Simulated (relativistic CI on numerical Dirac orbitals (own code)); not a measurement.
## Slater and spin-orbit integrals, Og⁵⁰⁺

Method of calculation: Dirac-Coulomb-Breit CI, KLI orbitals optimised for each configuration, a model potential for QED, unscaled Slater integrals (own radial code, finite nucleus).

Slater integrals F^k, G^k are unscaled and averaged over j, outside the closed core [Kr] 4d10 4f14; ζ comes from projecting the Hamiltonian with its Breit term on Σ l·s of the shell.

- 5s2 5p5 5d: ζ(5p) = 2.0311e+06, F^2(5p,5d) = 225980, G^1(5p,5d) = 272120, G^3(5p,5d) = 174860, ζ(5d) = 188620 cm⁻¹; <r>(5p) = 0.4289, <r^2>(5p) = 0.2073, <r>(5d) = 0.463, <r^2>(5d) = 0.2419 (bohr units).
- 5s2 5p5 5f: ζ(5p) = 2.0329e+06, F^2(5p,5f) = 220570, G^2(5p,5f) = 202520, G^4(5p,5f) = 143030, ζ(5f) = 37670 cm⁻¹; <r>(5p) = 0.4289, <r^2>(5p) = 0.2073, <r>(5f) = 0.4729, <r^2>(5f) = 0.254 (bohr units).
- 5s 5p6 5d: G^2(5s,5d) = 195140, ζ(5d) = 188260 cm⁻¹; <r>(5s) = 0.3853, <r^2>(5s) = 0.1661, <r>(5d) = 0.4629, <r^2>(5d) = 0.2417 (bohr units).

Averages of the first 10 configurations, taken without configuration mixing, which lowers the lowest level and can move excited configurations by several eV; other configurations of the list can lie among them:

```
Configuration  Parity  States  Average energy above the lowest level (eV)
      5s2 5p6    even       1                                         0.1
   5s2 5p5 5d     odd      60                                       350.9
   5s2 5p5 5f    even      84                                       624.3
    5s 5p6 5d    even      20                                       739.9
   5s2 5p5 5g     odd     108                                       866.1
    5s 5p6 5f     odd      28                                      1013.9
   5s2 5p5 6s     odd      12                                       731.4
    5s 5p6 5g    even      36                                      1255.6
      5p6 5d2    even      45                                      1485.1
      5p5 5d3     odd     720                                      1834.1
```

The calculation behind this needed 0.98 s on one thread of Intel Xeon 6975P-C (Granite Rapids). The host was shared, so the time is rough.
